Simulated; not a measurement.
`C#C[SiH2]C=O` + PH₃ → `C#C[SiH2]P` + `C=O`  (ligand exchange at the Si–C bond)

Calculated with an electronic-structure code (gas phase, PBE0-D4/def2-TZVP geometries, no zero-point term in ΔE). CCSD(T)/CBS is the MP2 limit (def2-TZVPP, def2-QZVPP) plus CCSD(T) − MP2 in def2-TZVPP, frozen cores. This one scheme is used for every species. Functionals use def2-TZVPP. HSE06 is defined as in plane-wave codes. Each species was taken in one conformer, which may not be the lowest.

`C#C[SiH2]C=O`:

```xyz
9

C     1.791    0.940    1.412
C     1.028    0.203    0.839
Si   -0.160   -0.841   -0.062
C    -1.316    0.286   -1.122
O    -2.169   -0.203   -1.816
H     2.469    1.587    1.922
H     0.552   -1.764   -0.977
H    -1.004   -1.602    0.890
H    -1.190    1.393   -1.088
```

PH₃:

Z-matrix (Å, degrees):
```
P
H 1 1.420
H 1 1.420 2 93.1
H 1 1.420 2 93.1 3 93.3
```

`C#C[SiH2]P`:

Cartesian coordinates in Å:
```
C 0.186 -2.532 -0.129
C 0.129 -1.378 0.220
Si 0.038 0.379 0.696
P 0.434 1.613 -1.147
H 0.238 -3.552 -0.432
H 1.102 0.671 1.690
H -1.288 0.634 1.312
H -0.850 1.350 -1.695
H 0.011 2.816 -0.517
```

`C=O`:

Z-matrix (Å, degrees):
```
C
O 1 1.195
H 1 1.109 2 122.0
H 1 1.109 2 122.0 3 -180.0
```

```csv
level,ΔE (kcal/mol)
r2SCAN-D4,-9.4
ωB97M-V,-8.7
HSE06,-10.1
HF/CBS(def2),-8.5
```

**Question.** What does CCSD(T)/CBS give? (Best estimate.)

**Answer.** The program gave: -9.7 kcal/mol. The listed levels differ from it by 0.3, 1.0, -0.4, 1.2 kcal/mol.

Largest T1 diagnostic among the species: 0.015.

Leaving LDA and LC-ωPBE aside and taking each functional with its dispersion term where it has one, the values, not all of them listed here, spread over 2.6 kcal/mol, from PBE-QIDH to BLYP-D4. From BLYP to BHLYP (50 % exact exchange), in def2-TZVPP and without D4, ΔE moves by −1.5 kcal/mol. At CCSD(T), def2-SVP lies +1.2 kcal/mol from the extrapolated value and def2-TZVPP +0.4 kcal/mol.

CCSD(T)/CBS has its own doubt, a few kJ/mol and more with outer-core shells, so smaller differences from it don't rank the levels.

Wall-clock times of runs on species here (4 to 9 atoms): CCSD(T)/def2-SVP single point (4 runs), 0.2 to 6 s each; PBE0-D4/def2-TZVPP single point (4 runs), 0.35 to 4.2 s each; r2SCAN-D4/def2-TZVPP single point (4 runs), 0.75 to 7 s each; wB97M-V/def2-TZVPP single point (4 runs), 1.2 to 17 s each; MP2/def2-QZVPP single point (2 runs), 26 to 34 s each; PBE0-D4/def2-TZVP vibrational analysis (4 runs), 4 s to 3.2 min each. They ran on 2 threads of Arm Neoverse V1 (where recorded). Some hosts were shared, so the times are rough. The program was a development build.
